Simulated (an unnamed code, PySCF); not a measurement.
Energy difference R1 → P1, each structure at its B3LYP-D3(BJ)/def2-TZVP stationary point, reached from a drawn start; harmonic modes at that level show minima.
R1, ClH7OSn2 (SMILES Cl.[SnH3][O][SnH3]) (charge 0, multiplicity 1):
```xyz
11

O      0.10569    -0.16392    -0.21110
Sn    -1.76169    -0.47991     0.41367
H     -1.81557    -2.11440     0.89101
H     -2.76151    -0.11673    -0.91732
H     -1.98352     0.60141     1.72287
Sn     1.52198     1.10115     0.39018
H      0.87068     2.67185     0.20870
H      2.82860     0.77466    -0.64816
H      1.83244     0.72816     2.02980
H      0.46404    -1.08771    -1.41947
Cl     0.69867    -1.91476    -2.46018
```
P1, ClH7OSn2 (SMILES [Cl][SnH3].[OH][SnH3]) (charge 0, multiplicity 1, Z-matrix in Å and degrees):
```
O
H 1 0.9627
Sn 1 2.0041 2 112.83
H 3 1.6986 1 103.00 2 165.84
H 3 1.7055 4 115.23 1 118.35
H 3 1.7148 4 112.28 5 128.70
Sn 1 2.9176 2 109.88 3 132.55
H 7 1.6988 1 70.45 2 154.61
H 7 1.7009 8 117.90 1 54.57
H 7 1.7185 8 110.10 1 -178.86
Cl 7 2.3774 8 108.04 10 109.78
```

P less R. No zero-point or thermal terms; no spin–orbit coupling. One arrangement of each flexible species, with no search for the lowest. No counterpoise correction.

Frozen-core correlation throughout. In cc and def2 sets filled d and f shells under p-block atoms count as core. CBS: X⁻³ extrapolation of the correlation energy, Hartree–Fock from the larger set.

Programs: unnamed code (Gaussian orbitals); PySCF for the D3/D4 terms. All values are computed, each at the level named. Elements past Kr take the def2 small-core potentials, without spin–orbit coupling.

PBE/def2-TZVPPD gives -11.57 kcal/mol for the reaction energy.

Predict the shift from PBE, with its sign, for: PBE-D3(BJ)/def2-TZVPPD, r2SCAN/def2-TZVPPD, PBE0/def2-TZVPPD, wB97M-V/def2-TZVPPD, B2PLYP/def2-TZVPPD, MP2/CBS(def2-TZVPPD, def2-QZVPPD), MP2/CBS(def2-TZVPPD, def2-QZVPPD) + ΔCCSD(T)/def2-TZVPPD.

PBE-D3(BJ)/def2-TZVPPD -0.36; r2SCAN/def2-TZVPPD -1.01; PBE0/def2-TZVPPD -1.74; wB97M-V/def2-TZVPPD -3.43; B2PLYP/def2-TZVPPD -0.08; MP2/CBS(def2-TZVPPD, def2-QZVPPD) -0.78; MP2/CBS(def2-TZVPPD, def2-QZVPPD) + ΔCCSD(T)/def2-TZVPPD -2.12 kcal/mol. 0 of 7 lie above PBE; the widest gap is to wB97M-V/def2-TZVPPD.

The unnamed code is a quantum-chemistry and plane-wave program.
